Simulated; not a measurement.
The numbers below are computed, except where a source is named.
All-electron atom: Lr XIII in [Rn] 5f5.

Code: a radial shooting solver on a logarithmic mesh with Libxc functionals. Model: non-relativistic Kohn-Sham, LDA (Slater exchange, Perdew-Wang correlation), spin-unpolarised, spherical densities, point nucleus; relativity is left out, which matters for an element this heavy.

Energy parts (hartree):
part                       energy
total                 -33502.9415
kinetic                33495.2146
electron-nucleus      -78697.5031
Hartree                12201.4095
exchange-correlation    -502.0624

Orbitals (lengths in bohr, moments of r in powers of bohr; r(90%) holds 90 % of the orbital's charge):
\begin{tabular}{lrrrr}
orbital & occ. & eigenvalue (hartree) & <r^4> & r(90%) \\ \hline
1s & 2 & -4674.269 & 2.081e-07 & 0.0261 \\
2s & 2 & -837.1335 & 0.00003196 & 0.0936 \\
2p & 6 & -813.4513 & 0.00001967 & 0.0829 \\
3s & 2 & -225.7110 & 0.0009910 & 0.219 \\
3p & 6 & -213.8040 & 0.0008491 & 0.212 \\
3d & 10 & -191.4811 & 0.0005287 & 0.189 \\
4s & 2 & -66.88412 & 0.01759 & 0.448 \\
4p & 6 & -61.16078 & 0.01762 & 0.449 \\
4d & 10 & -50.41263 & 0.01718 & 0.448 \\
4f & 14 & -35.35962 & 0.01485 & 0.434 \\
5s & 2 & -21.50957 & 0.2540 & 0.869 \\
5p & 6 & -19.08236 & 0.2879 & 0.899 \\
5d & 10 & -14.70103 & 0.3841 & 0.969 \\
5f & 5 & -9.18788 & 0.7250 & 1.14 \\
6s & 2 & -8.61091 & 3.372 & 1.66 \\
6p & 6 & -7.69369 & 4.181 & 1.75 \\
\end{tabular}

The highest occupied level is 6p at -209.36 eV. Virial ratio -V/T = 2.00023. The electron density at the nucleus is 7.91e+05 e/bohr^3. For comparison, the ionisation energy in NIST's Atomic Spectra Database is 244 eV (theoretical). In exact Kohn-Sham theory the highest level is minus the ionisation energy, but local and semilocal functionals leave it too shallow, through self-interaction and a potential that decays too fast; potentials with the right tail come closer.

Beside tabulated values, note that spin-unpolarised runs miss the spin-polarisation part of the exchange energy of open shells.

The run behind this took 0.13 s (wall time) on one thread (processor not recorded).
